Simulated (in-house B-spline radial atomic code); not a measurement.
A radial electron density 4πr²n(r) was computed for an atom or ion in its tabulated ground configuration with a B-spline radial code for spherical atoms; method: Dirac-Kohn-Sham BLYP, spherical fractional occupations. Columns: r (bohr), 4πr²n(r) (electrons per bohr), bar.

```
0.000202    3.931 #
0.000255    5.563 #
0.000323    7.817 ##
0.000408    10.82 ##
0.000516    14.87 ###
0.000653    20.25 #####
0.000825    27.25 ######
 0.00104    36.17 ########
 0.00132    47.77 ###########
 0.00167    61.87 ##############
 0.00211     78.5 ##################
 0.00267    97.42 ######################
 0.00337    117.2 ###########################
 0.00426    136.1 ###############################
 0.00539    151.3 ##################################
 0.00681    159.8 ####################################
 0.00861    159.7 ####################################
  0.0109    151.9 ##################################
  0.0138    142.2 ################################
  0.0174    139.9 ################################
   0.022    152.2 ###################################
  0.0278    175.8 ########################################
  0.0352    193.9 ############################################
  0.0445    188.6 ###########################################
  0.0562    166.7 ######################################
  0.0711    160.4 ####################################
  0.0899    182.2 #########################################
   0.114    190.6 ###########################################
   0.144    154.7 ###################################
   0.182    124.6 ############################
    0.23    138.1 ###############################
    0.29    136.8 ###############################
   0.367    89.95 ####################
   0.464    54.94 ############
   0.587    49.73 ###########
   0.742    42.39 ##########
   0.938    28.78 #######
    1.19    18.62 ####
     1.5    11.58 ###
     1.9    5.853 #
     2.4    2.425 #
    3.03   0.9629 
    3.83   0.4139 
    4.84   0.1591 
    6.12   0.0405 
    7.74 0.005578 
    9.79 0.0003571 
    12.4 8.676e-06
```

Question: Which atom or ion is it?
A. Fm+
B. Es2+
C. Es+
D. No2+

Answer: C. The area under the curve, ∫4πr²n dr = ∫r·4πr²n d(ln r) on this logarithmic grid, is 98 electrons, which only this option has. The configuration is [Rn] 5f11 7s1.

Cost: the run behind this took 3.6 s (wall time) on one thread (processor not recorded).
